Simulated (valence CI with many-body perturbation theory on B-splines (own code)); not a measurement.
**E1 line list for Fm XCV**

Calculated by configuration interaction combined with many-body perturbation theory (CI+MBPT): four valence electrons over a frozen Dirac-Fock core [He], a basis of 11 s, 11 p, 9 d, 7 f, 5 g, 2 h, 1 i functions for each j, with the one-electron correlation potential Σ1 (screened to all orders), the two-electron term Σ2, the three-electron term Σ3, Breit, model QED; selected single and double excitations, second order for the rest (own B-spline code, finite nucleus).

The last digits are not significant, and no measured levels were compared; by estimate large intervals hold to a few tenths of a per cent, small ones and those within an open d or f shell to about a per cent. Among the levels kept, up to 320 cm⁻¹ of a level comes from second order outside the variational space, and about a tenth of that is noise between levels of different J, which matters for small intervals.

Lines 151 to 197 of 197 in falling wavelength, among levels below 30446 eV, chosen from the strongest by gf and those to the six lowest levels. Wavelengths and rates use the calculated energies. Electric multipoles are in the length gauge, E1 and E2 with the static RPA response of the core. Weak lines are less certain than strong ones. Lines between different terms over intervals too small for the method are left out, as are lines whose strength nearly cancels. The highest levels of a list are the least certain.

Levels are named by their leading jj configuration (3d3/2^4 stands for four electrons in 3d with j = 3/2), which in mixed levels can hold well under half, so a name can repeat and another be missing. Letters in brackets count levels of one name in rising energy.

| λ vac (nm) | Upper | Lower | A (s⁻¹) | S (a.u.) |
| --- | --- | --- | --- | --- |
| 0.05589 | (2s^2 2p3/2 3s) J=2 | (2s^2 2p1/2 2p3/2) J=1 | 1.21e+14 | 5.24e-05 |
| 0.05589 | (2s^2 2p3/2 3s) J=1 | (2s^2 2p1/2 2p3/2) J=2 | 2.10e+14 | 5.43e-05 |
| 0.05586 | (2s^2 2p3/2 3s) J=1 | (2s^2 2p1/2 2p3/2) J=1 | 4.83e+13 | 1.25e-05 |
| 0.05472 | (2s 2p1/2 2p3/2 3p1/2) J=1 [a] | (2s^2 2p1/2 2p3/2) J=2 | 2.04e+14 | 4.94e-05 |
| 0.05470 | (2s 2p1/2 2p3/2 3p1/2) J=2 [a] | (2s^2 2p1/2 2p3/2) J=2 | 6.37e+12 | 2.57e-06 |
| 0.05469 | (2s 2p1/2 2p3/2 3p1/2) J=1 [a] | (2s^2 2p1/2 2p3/2) J=1 | 5.80e+14 | 1.40e-04 |
| 0.05466 | (2s 2p1/2 2p3/2 3p1/2) J=2 [a] | (2s^2 2p1/2 2p3/2) J=1 | 1.39e+15 | 5.61e-04 |
| 0.05465 | (2p1/2^2 2p3/2 3p1/2) J=2 | (2s 2p1/2^2 2p3/2) J=1 | 1.57e+15 | 6.32e-04 |
| 0.05464 | (2p1/2^2 2p3/2 3p1/2) J=1 | (2s 2p1/2^2 2p3/2) J=1 | 5.28e+14 | 1.27e-04 |
| 0.05463 | (2s 2p1/2 2p3/2 3p1/2) J=3 | (2s^2 2p1/2 2p3/2) J=2 | 2.04e+15 | 1.15e-03 |
| 0.05462 | (2s 2p1/2^2 3p1/2) J=1 | (2s^2 2p1/2^2) J=0 | 2.11e+15 | 5.08e-04 |
| 0.05444 | (2s 2p1/2 2p3/2 3p1/2) J=2 [b] | (2s^2 2p1/2 2p3/2) J=2 | 1.30e+15 | 5.17e-04 |
| 0.05440 | (2s 2p1/2 2p3/2 3p1/2) J=2 [b] | (2s^2 2p1/2 2p3/2) J=1 | 2.57e+14 | 1.02e-04 |
| 0.05433 | (2s 2p1/2 2p3/2 3p1/2) J=1 [b] | (2s^2 2p1/2 2p3/2) J=2 | 6.36e+14 | 1.51e-04 |
| 0.05433 | (2s 2p1/2 2p3/2 3p1/2) J=2 [c] | (2s^2 2p1/2 2p3/2) J=2 | 7.32e+14 | 2.90e-04 |
| 0.05432 | (2p1/2^2 2p3/2 3p1/2) J=2 | (2s 2p1/2^2 2p3/2) J=2 | 1.59e+15 | 6.29e-04 |
| 0.05432 | (2p1/2^2 2p3/2 3p1/2) J=1 | (2s 2p1/2^2 2p3/2) J=2 | 2.66e+15 | 6.31e-04 |
| 0.05430 | (2s 2p1/2 2p3/2 3p1/2) J=1 [b] | (2s^2 2p1/2 2p3/2) J=1 | 1.25e+15 | 2.96e-04 |
| 0.05430 | (2s 2p1/2 2p3/2 3p1/2) J=2 [c] | (2s^2 2p1/2 2p3/2) J=1 | 3.68e+14 | 1.45e-04 |
| 0.05430 | (2s 2p1/2 2p3/2 3p1/2) J=0 | (2s^2 2p1/2 2p3/2) J=1 | 2.07e+15 | 1.64e-04 |
| 0.05412 | (2s 2p1/2 2p3/2 3p1/2) J=1 [c] | (2s^2 2p1/2 2p3/2) J=2 | 1.17e+15 | 2.75e-04 |
| 0.05408 | (2s 2p1/2 2p3/2 3p1/2) J=1 [c] | (2s^2 2p1/2 2p3/2) J=1 | 2.27e+14 | 5.33e-05 |
| 0.05316 | (2s 2p1/2^2 4s) J=1 | (2s 2p1/2^2 2p3/2) J=1 | 8.07e+13 | 1.80e-05 |
| 0.05312 | (2s 2p1/2^2 4s) J=0 | (2s 2p1/2^2 2p3/2) J=1 | 4.01e+14 | 2.97e-05 |
| 0.05285 | (2s 2p1/2^2 4s) J=1 | (2s 2p1/2^2 2p3/2) J=2 | 3.41e+14 | 7.45e-05 |
| 0.05281 | (2s^2 2p1/2 4s) J=1 | (2s^2 2p1/2 2p3/2) J=2 | 3.20e+14 | 6.99e-05 |
| 0.05278 | (2s^2 2p1/2 4s) J=0 | (2s^2 2p1/2 2p3/2) J=1 | 3.90e+14 | 2.83e-05 |
| 0.05277 | (2s^2 2p1/2 4s) J=1 | (2s^2 2p1/2 2p3/2) J=1 | 6.54e+13 | 1.42e-05 |
| 0.05277 | (2s^2 2p3/2 3p3/2) J=1 | (2s 2p1/2^2 2p3/2) J=1 | 1.10e+13 | 2.40e-06 |
| 0.05267 | (2s^2 2p3/2 3p3/2) J=2 | (2s 2p1/2^2 2p3/2) J=1 | 7.16e+12 | 2.58e-06 |
| 0.05247 | (2s^2 2p3/2 3p3/2) J=3 | (2s 2p1/2^2 2p3/2) J=2 | 1.29e+13 | 6.45e-06 |
| 0.05237 | (2s^2 2p3/2 3p3/2) J=2 | (2s 2p1/2^2 2p3/2) J=2 | 6.75e+12 | 2.39e-06 |
| 0.05131 | (2s^2 2p1/2 3d3/2) J=1 | (2s^2 2p1/2^2) J=0 | 7.59e+15 | 1.52e-03 |
| 0.05112 | (2s^2 2p3/2 3d3/2) J=2 | (2s^2 2p1/2 2p3/2) J=2 | 2.91e+15 | 9.60e-04 |
| 0.05110 | (2s^2 2p3/2 3d3/2) J=3 | (2s^2 2p1/2 2p3/2) J=2 | 5.35e+15 | 2.47e-03 |
| 0.05109 | (2s^2 2p3/2 3d3/2) J=2 | (2s^2 2p1/2 2p3/2) J=1 | 2.80e+15 | 9.22e-04 |
| 0.05108 | (2s^2 2p3/2 3d3/2) J=1 | (2s^2 2p1/2 2p3/2) J=2 | 9.48e+14 | 1.87e-04 |
| 0.05106 | (2s^2 2p3/2 3d3/2) J=1 | (2s^2 2p1/2 2p3/2) J=1 | 4.89e+15 | 9.63e-04 |
| 0.05103 | (2s^2 2p3/2 3d3/2) J=0 | (2s^2 2p1/2 2p3/2) J=1 | 5.77e+15 | 3.79e-04 |
| 0.05096 | (2s^2 2p1/2 4d3/2) J=2 | (2s^2 2p1/2 2p3/2) J=2 | 2.65e+14 | 8.66e-05 |
| 0.05094 | (2s^2 2p1/2 4d3/2) J=1 | (2s^2 2p1/2 2p3/2) J=2 | 7.28e+13 | 1.42e-05 |
| 0.05093 | (2s^2 2p1/2 4d3/2) J=2 | (2s^2 2p1/2 2p3/2) J=1 | 3.13e+13 | 1.02e-05 |
| 0.05091 | (2s^2 2p1/2 4d3/2) J=1 | (2s^2 2p1/2 2p3/2) J=1 | 1.39e+14 | 2.72e-05 |
| 0.05054 | (2s 2p1/2^2 3p3/2) J=1 | (2s^2 2p1/2^2) J=0 | 1.31e+15 | 2.51e-04 |
| 0.04193 | (2s^2 2p1/2 4s) J=1 | (2s^2 2p1/2^2) J=0 | 7.88e+13 | 8.60e-06 |
| 0.04118 | (2s 2p1/2^2 4p1/2) J=1 | (2s^2 2p1/2^2) J=0 | 8.55e+14 | 8.84e-05 |
| 0.04074 | (2s^2 2p1/2 4d3/2) J=1 | (2s^2 2p1/2^2) J=0 | 2.74e+15 | 2.74e-04 |

Time and hardware: the run behind this took 3.1 min on one thread of Arm Neoverse V1. The host was shared with other jobs.
